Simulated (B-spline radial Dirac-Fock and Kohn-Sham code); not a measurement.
Internal conversion coefficients of Rn at 28 keV

Z = 86 (radon), transition energy 28 keV. Method: a Dirac-Hartree-Slater potential of the neutral atom with a Latter tail (no hole, which puts coefficients of high multipoles low close above an edge), finite nucleus with surface currents. Computed with a radial finite-basis atomic code. The K shell is not open to conversion at this energy. Subshells that would emit electrons below 1 keV are left out.

```tsv
subshell	electron energy (keV)	E3	E4	M2	M4	M5
L1	9.95	1600	23900	5840	1.69e+06	1.64e+07
L2	10.66	115000	2.85e+06	302	65400	727000
L3	13.38	121000	3.40e+06	3200	6.54e+07	1.90e+09
M1	23.52	680	20700	1620	1.71e+06	4.31e+07
M2	23.84	40900	1.89e+06	106	94200	2.42e+06
M3	24.46	39500	1.67e+06	912	3.06e+07	1.58e+09
M4	24.98	4630	2.12e+06	16.0	392000	2.42e+07
M5	25.11	7530	2.50e+06	0.922	6.93e+06	1.10e+09
total		363000	1.75e+07	12900	1.21e+08	5.77e+09
```

Task: For a pure M5 transition, what fraction of decays emits a photon?

Result: 1/(1 + α) = 1.73e-10 with the total α = 5.77e+09; the total includes the outer subshells that are not listed.
